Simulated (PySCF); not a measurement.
Computed magnetic data of one metal complex (SC-NEVPT2 in the d shell, PySCF, with spin-orbit coupling):

```json
{"T / K": "2", "χT / cm³ K mol⁻¹": "0.942", "μeff / μB": "2.74"}
{"T / K": "5", "χT / cm³ K mol⁻¹": "0.942", "μeff / μB": "2.75"}
{"T / K": "10", "χT / cm³ K mol⁻¹": "0.943", "μeff / μB": "2.75"}
{"T / K": "20", "χT / cm³ K mol⁻¹": "0.944", "μeff / μB": "2.75"}
{"T / K": "30", "χT / cm³ K mol⁻¹": "0.945", "μeff / μB": "2.75"}
{"T / K": "50", "χT / cm³ K mol⁻¹": "0.946", "μeff / μB": "2.75"}
{"T / K": "75", "χT / cm³ K mol⁻¹": "0.949", "μeff / μB": "2.75"}
{"T / K": "100", "χT / cm³ K mol⁻¹": "0.951", "μeff / μB": "2.76"}
{"T / K": "150", "χT / cm³ K mol⁻¹": "0.956", "μeff / μB": "2.77"}
{"T / K": "200", "χT / cm³ K mol⁻¹": "0.961", "μeff / μB": "2.77"}
{"T / K": "250", "χT / cm³ K mol⁻¹": "0.966", "μeff / μB": "2.78"}
{"T / K": "300", "χT / cm³ K mol⁻¹": "0.971", "μeff / μB": "2.79"}
```

Powder magnetisation at 2 K: 0.41 μB at 0.5 T, 0.79 μB at 1 T, 1.34 μB at 2 T, 1.64 μB at 3 T, 1.86 μB at 5 T, 1.92 μB at 7 T.

Question: Which of these complexes, all computed at model or optimised geometries, gave the data?
A. CrF4 (d2, tetrahedral)
B. [Cr(CN)6]4- (d4, octahedral)
C. [Ni(NH3)4]2+ (d8, tetrahedral)
D. [Ni(H2O)6]2+ (d8, octahedral)

Answer: A. CrF4 (d2, tetrahedral) has NEVPT2: 2S+1 = 3, 2.79 μB at 300 K, 2.75 μB at 10 K, 1.92 μB at 7 T. The others: [Cr(CN)6]4- (d4, octahedral) has NEVPT2: 2S+1 = 3, 3.37 μB at 300 K, 2.21 μB at 10 K, 0.72 μB at 7 T; [Ni(H2O)6]2+ (d8, octahedral) has NEVPT2: 2S+1 = 3, 3.29 μB at 300 K, 3.21 μB at 10 K, 2.26 μB at 7 T; [Ni(NH3)4]2+ (d8, tetrahedral) has NEVPT2: 2S+1 = 3, 4.20 μB at 300 K, 0.94 μB at 10 K, 0.14 μB at 7 T.

Time and hardware: 4 timed runs behind this (inputs of 5 to 19 atoms) needed 4.7 to 33 s of wall time each, on one thread of Arm Neoverse V1 or Arm Neoverse V2. The hosts were shared, so the times are rough.
